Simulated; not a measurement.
All-electron atom: Co I in [Ne] 3s2 3p5 3d7 4s2 4p1 (not the ground configuration).

All-electron calculation, non-relativistic Kohn-Sham, revTPSS, spin-polarised, spherical densities, point nucleus; open shells are filled with parallel spins first; meta-GGA in the generalised Kohn-Sham scheme. Program: a radial shooting solver on a logarithmic mesh with Libxc functionals.

Energy parts (hartree):
part                       energy
total                 -1379.93211
kinetic                1378.87042
electron-nucleus      -3280.89434
Hartree                 580.43724
exchange-correlation    -58.34543

Orbitals (lengths in bohr, moments of r in powers of bohr):
\begin{tabular}{lrrr}
orbital & occ. & eigenvalue (hartree) & <r> \\ \hline
1s up & 1 & -277.2860 & 0.05686 \\
1s down & 1 & -277.2677 & 0.05685 \\
2s up & 1 & -32.97664 & 0.2584 \\
2s down & 1 & -32.91328 & 0.2580 \\
2p up & 3 & -28.61507 & 0.2263 \\
2p down & 3 & -28.54808 & 0.2260 \\
3s up & 1 & -4.12229 & 0.7745 \\
3s down & 1 & -3.91757 & 0.7792 \\
3p up & 3 & -2.80997 & 0.8064 \\
3p down & 2 & -2.60911 & 0.8143 \\
3d up & 5 & -0.66468 & 0.9481 \\
3d down & 2 & -0.48551 & 0.9980 \\
4s up & 1 & -0.30586 & 2.622 \\
4s down & 1 & -0.25230 & 2.731 \\
4p up & 1 & -0.11065 & 3.459 \\
4p down & 0 & -0.07419 & 3.799 \\
\end{tabular}

The highest occupied level is 4p up at -3.011 eV. Spin moment in Bohr magnetons: 5. The density falls to 0.001 e/bohr^3 at r = 4.63 bohr. Virial ratio -V/T = 2.00077. The electron density at the nucleus is 1.339e+04 e/bohr^3. Summed over all electrons, <r^2> = 44.90 bohr^2, which gives a Langevin (diamagnetic) susceptibility term of -35.6 x 10^-6 cm^3/mol. The spin density at the nucleus is 0.536 e/bohr^3 (1s -0.268, 2s -1.326, 3s 1.460, 4s 0.669), a Fermi contact field of 28.1 T.

The run behind this took 0.14 s of wall time on one thread (processor not recorded).
